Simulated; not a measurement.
Stretching the Ga1–Cl4 bond in ClGaH2 (SMILES [Cl][GaH2]) (multiplicity 1 held, fragments rigid). Energies count from the point at 2.166 Å.
Geometry at that point (charge 0, multiplicity 1):
```xyz
4

Ga    -0.0029    -0.2319    -0.6712
H     -1.4091    -0.3118    -1.3346
H      1.3979    -0.5822    -1.2533
Cl     0.0059     0.4754     1.3761
```

R- and RO- levels are restricted; in cc, def2 and unpolarised 6-31G sets they are followed outwards from rest. Unrestricted levels (U-) break spin symmetry where that is lower. Levels need not reach the same state.

Correlated levels freeze the cores. Filled d and f shells under p-block atoms count as core.

Codes used: unnamed code (Gaussian basis) for Hartree–Fock, density functionals and correlated methods.

Problem. One of these levels gives 0.696 eV for the energy at R = 6.931 Å. Which?
(A) U-SCS-MP2/def2-SVP
(B) R-CCSD(T)/def2-SVP
(C) R-MP2/def2-SVP
(D) U-HF/def2-SVP

Solution. B, R-CCSD(T)/def2-SVP. The others give 3.706 (U-HF/def2-SVP), 5.808 (R-MP2/def2-SVP), 4.568 (U-SCS-MP2/def2-SVP). The low 0.696 eV is a failure of restricted CCSD(T), not the energy of breaking the bond: this far out the closed-shell reference is poor (T1 = 0.22), the perturbative triples grow far too large, and the curve turns over.

Doubts at one or more of the structures used: a spin-contaminated determinant (U-HF/def2-SVP, U-SCS-MP2/def2-SVP); a restricted determinant that unrestricted orbitals would lower (R-MP2/def2-SVP, R-CCSD(T)/def2-SVP); other coupled-cluster roots lie near (R-CCSD(T)/def2-SVP); T1 above 0.05 (R-CCSD(T)/def2-SVP).

The program is an electronic-structure code.
